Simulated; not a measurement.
As+, 32 electrons, occupied as [Ar] 3d10 4s2 4p2 (the NIST ground configuration).

Calculated with a radial shooting solver on a logarithmic mesh with Libxc functionals: scalar-relativistic Kohn-Sham, BLYP, spin-polarised, spherical densities, point nucleus; open shells are filled with parallel spins first.

Energy parts (Ry):
part                        energy
total                  -4521.83485
kinetic                 4609.19258
electron-nucleus      -10876.42220
Hartree                 1912.99973
exchange-correlation    -167.60496

Orbitals (lengths in bohr, moments of r in powers of bohr; r(max) is where P^2 peaks; r(90%) holds 90 % of the orbital's charge):
orbital  occ.  eigenvalue (Ry)       <r^4>  r(90%)   r(max)   <1/r>
1s up       1        -862.2990  0.00001999  0.0813  0.02973   33.47
1s down     1        -862.2920  0.00001998  0.0813  0.02973   33.47
2s up       1        -109.9992    0.004071   0.314   0.1701   7.368
2s down     1        -109.9960    0.004071   0.314   0.1701   7.368
2p up       3        -96.56212    0.002972   0.289   0.1363   7.222
2p down     3        -96.55594    0.002972   0.289   0.1363   7.222
3s up       1        -14.67056      0.2741   0.894   0.5215   2.385
3s down     1        -14.66163      0.2735   0.894   0.5215   2.385
3p up       3        -10.51695      0.3471   0.948   0.5206   2.232
3p down     3        -10.50681      0.3453   0.947   0.5207   2.233
3d up       5         -3.68896      0.8026    1.14   0.4762   1.906
3d down     5         -3.67365      0.7745    1.13   0.4761   1.911
4s up       1         -1.75464       25.60    2.78    1.595  0.7022
4s down     1         -1.64184       26.33    2.80    1.580  0.7058
4p up       2         -1.01559       62.62    3.48    1.896  0.5656
4p down     0         -0.90585       72.42    3.61    1.894  0.5566

The highest occupied level is 4p up at -13.818 eV. The density falls to 0.001 e/bohr^3 at r = 3.94 bohr. Summed over all electrons, <r^2> = 29.88 bohr^2, which gives a Langevin (diamagnetic) susceptibility term of -23.7 x 10^-6 cm^3/mol. Spin moment in Bohr magnetons: 2. For comparison, the ionisation energy in NIST's Atomic Spectra Database is 18.589 eV (measured). In exact Kohn-Sham theory the highest level is minus the ionisation energy, but local and semilocal functionals leave it too shallow, through self-interaction and a potential that decays too fast; potentials with the right tail come closer.

Timing: the calculation behind this took 0.18 s of wall time on one thread (processor not recorded).
